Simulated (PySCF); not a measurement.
Compounds:
1. SMILES C#CC#C[C@@H]1C[C@@H]2CC[C@H]1C2, C11H12
2. SMILES Cc1cccc(P=C=O)c1, C8H7OP
3. `C=C1C[C@]1(C)c1ccccc1`, C11H12
4. `FC([P@](C(=C)C)(=O)O)(F)F`, C4H6F3O2P
5. `C=CC1=CC=C(C)C(=C)C=C1`, C11H12
6. `InChI=1S/C6H8O4/c1-9-5(7)6(8)10-4-2-3-4/h4H,2-3H2,1H3`

[PySCF 2.14: GFN2-xTB geometry; NMR shieldings at PBE0/pcSseg-1/GIAO; in vacuum; one computed conformer; fast rotation and ring inversion assumed for equivalent nuclei; non-relativistic]

δ = σ(ref) − σ, references computed at the same level: $^{1}$H (σref 31.72), $^{13}$C (σref 186.93) against TMS. Shifts are as computed. Against solution values, carbons near 30 ppm lie about +3 ppm off and those near 130 ppm about +5 ppm. Of 1211 compounds with measured shifts, 218 miss one by over three times the rms of a fit or turn the order of signals round; such compounds aren't used in these exercises. OH and NH positions are gas-phase values without hydrogen bonding to other molecules.

Q: Which show a $^{13}$C signal between 60 and 100 ppm?

A: 1 (86.8, 74.8, 74.3, 71.2: alkyne carbon, terminal alkyne carbon).

Q: Which show a $^{13}$C signal between 100 and 160 ppm?

A: 2 (145.6, 140.6, 136.1, 135.0: substituted aromatic carbon, aromatic CH); 3 (155.3, 151.7, 133.6, 130.6: fully substituted alkene carbon, substituted aromatic carbon, aromatic CH); 4 (145.1, 137.8, 130.6: fully substituted alkene carbon, terminal =CH2 carbon, CF3 carbon); 5 (154.6, 149.8, 148.2, 146.2: fully substituted alkene carbon, alkene CH).

Q: Which show a $^{1}$H signal between 3 and 4.5 ppm from a carbon-bound hydrogen?

A: 6 (4.01: hydrogen on a methyl carbon bonded to O).

Q: Which give exactly 5 $^{13}$C signals?

A: 6 (δ 165.7, 164.2, 54.8, 51.2, 8.0).

Timing: 6 timed runs behind this (PBE0/pcSseg-1 NMR shielding; inputs of 16 to 23 atoms) took 43 s to 1.7 min of wall time each (median 56 s), on one thread of Arm Neoverse V1 or Arm Neoverse V2 (where recorded). Some hosts were shared with other jobs, which can slow a run.
